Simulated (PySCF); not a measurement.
## Löwdin shares of the frontier orbitals

C2H5F3SSi.
Structure used (GFN2-xTB), in Å, numbered top down from 1:
```
atom  x, y, z in Å
C1     2.425   -0.130   -0.143
S2     0.782   -0.725   -0.668
Si3   -0.421    0.335    0.714
C4    -2.244   -0.189    0.347
F5    -2.468   -1.507    0.485
F6    -2.666    0.146   -0.885
F7    -3.085    0.424    1.207
H8     3.151   -0.631   -0.775
H9     2.488    0.943   -0.284
H10    2.596   -0.390    0.895
H11   -0.384    1.779    0.515
H12   -0.172   -0.057    2.096
```

Method used: PySCF, TDDFT CAM-B3LYP/def2-SVPD, vertical, gas phase, core orbitals frozen in the response.

Frontier orbitals with the atoms that hold most of them (Löwdin shares over 4%, at most four atoms; ? is withheld):

| orbital | ε (eV) | atoms |
| --- | --- | --- |
| HOMO-3 | -12.28 | Si3 38%, H11 22%, H12 22%, S2 5% |
| HOMO-2 | -11.15 | C4 23%, Si3 20%, F7 13%, F6 13% |
| HOMO-1 | -10.57 | ? |
| HOMO | -8.73 | ? |
| LUMO | 0.37 | S2 33%, Si3 22%, C1 12%, H11 8% |
| LUMO+1 | 0.98 | Si3 32%, S2 22%, C1 9%, H12 8% |
| LUMO+2 | 1.11 | S2 25%, Si3 22%, H11 8%, H12 8% |

Q: Which atoms hold the HOMO-1, and with what shares?

A: S2 (bonded to C and Si) 60%; Si3 (bonded to C, S and 2 H) 15%; C1 (bonded to S and 3 H) 12%.

Q: Which atoms hold the HOMO, and with what shares?

A: S2 (bonded to C and Si) 71%; C1 (bonded to S and 3 H) 10%; Si3 (bonded to C, S and 2 H) 10%.

Q: How does S1 compare with the orbital gap of 9.10 eV?

A: S1 is at 5.47 eV (f = 0.0037), 3.63 eV below the gap, made of HOMO→LUMO (88%). 

Q: One configuration dominates each of S1 and S2. Which, and how do the shares of the two leading atoms of either orbital change from the occupied to the empty one?

A: 
- S1 (5.47 eV, f 0.0037), HOMO→LUMO (88%): S2 71% → 33%, C1 10% → 12%, Si3 10% → 22%
- S2 (6.28 eV, f 0.013), HOMO→LUMO+1 (74%): S2 71% → 22%, C1 10% → 9%, Si3 10% → 32%

One conformer stands for the species.

Cost: the TDDFT CAM-B3LYP/def2-SVPD run behind this (12 atoms in its input) needed 71 s on one thread of Arm Neoverse N1, with a peak memory of 0.89 GiB. The host was shared with other jobs, which can slow a run.
